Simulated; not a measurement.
`NC(F)[SiH2]Cl` + `[GaH3]` → `F[CH]([GaH2])[SiH2]Cl` + NH₃  (formal exchange of groups at a C–N bond)

Calculated with an electronic-structure code (gas phase, PBE0-D4/def2-TZVP geometries, no zero-point term in ΔE). CBS: MP2 limit from def2 TZ/QZ plus the TZ coupled-cluster correction, frozen cores. This one scheme is used for every species. Functionals use def2-TZVPP. For Ga outer-core shells are correlated without core-valence functions, which leaves a few kJ/mol of doubt a bond. Scalar relativity is left out up to krypton. Each species was taken in one conformer, which may not be the lowest.

Task: Is it downhill or uphill in electronic energy at CCSD(T)/CBS, and by how much? (Best estimate.)

Result: The calculation gave: Downhill: ΔE = -29.5 kJ/mol.

Task: What do these levels give: r2SCAN-D4, PBE0-D4, PBE0, CCSD/def2-TZVPP, CCSD(T)/def2-TZVPP, MP2/def2-QZVPP? (An estimate is asked.)

Result: the program gave: r2SCAN-D4 -18.7, PBE0-D4 -18.7, PBE0 -16.6, CCSD/def2-TZVPP -21.8, CCSD(T)/def2-TZVPP -23.0, MP2/def2-QZVPP -29.6 kJ/mol.

Largest T1 diagnostic among the species: 0.013.

In def2-TZVPP, CCSD(T) changes the Hartree–Fock value by −17.0 kJ/mol (the triples alone add −1.2 kJ/mol) and MP2 changes it by −19.9 kJ/mol. The D4 term adds −3.7 kJ/mol with B3LYP and −2.1 kJ/mol with PBE0; it sums over pairs of atoms, weighted by their polarisabilities, and B3LYP, whose exchange is more repulsive, gets the larger term.

B3LYP here is the variant with VWN-RPA as its local correlation; programs differ in this.

Wall times of runs on species here (4 to 10 atoms): PBE0-D4/def2-TZVPP single point (4 runs), 0.46 to 4.9 s each; CCSD(T)/def2-TZVPP single point (4 runs), 1.6 s to 5 min each. They ran on 2 to 4 threads of AMD EPYC 7R13 or Arm Neoverse V1 (where recorded). Some hosts were shared, so the times are rough. The program was a development build.
